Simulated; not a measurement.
Reactions of GeH7NSSi (`N[SiH2][GeH2][SH]`).

Computed with an electronic-structure code on PBE0-D4/def2-TZVP structures; ΔE is electronic, products minus reactants. CCSD(T)/CBS adds triple-zeta CCSD(T) − MP2 to the extrapolated MP2 energy (def2 sets, frozen cores). This one scheme is used for every species. DFT in def2-TZVPP. For Ge outer-core shells are correlated without core-valence functions, which leaves a few kJ/mol of doubt a bond. Scalar relativity is left out up to krypton. One conformer a species, not always the lowest.

```tsv
reaction	B2PLYP (kcal/mol)	CCSD(T)/CBS(def2) (kcal/mol)
`N[SiH2][GeH2][SH]` + CH₄ → `C[SiH2][GeH2][SH]` + NH₃	11.4	10.3
`N[SiH2][GeH2][SH]` + H₂O → `O[SiH2][GeH2][SH]` + NH₃	-9.8	-8.6
`N[SiH2][GeH2][SH]` + H–F → `[F][GeH2][SH]` + `N[SiH3]`	-14.2	-10.2
`N[SiH2][GeH2][SH]` → `[SH][GeH3]` + `N[SiH]`	37.8	40.6
`N[SiH2][GeH2][SH]` → `[GeH2]` + `N[SiH2]S`	36.4	38.7
```

Largest T1 diagnostic: 0.015, for `N[SiH]`.

Wall times of runs on species here: PBE0-D4/def2-TZVP vibrational analysis (11 runs), 0.8 to 90 s each. They ran on 2 to 4 threads of various AMD EPYC, Arm Neoverse and Intel Xeon processors (where recorded). Some shared hosts; development build.
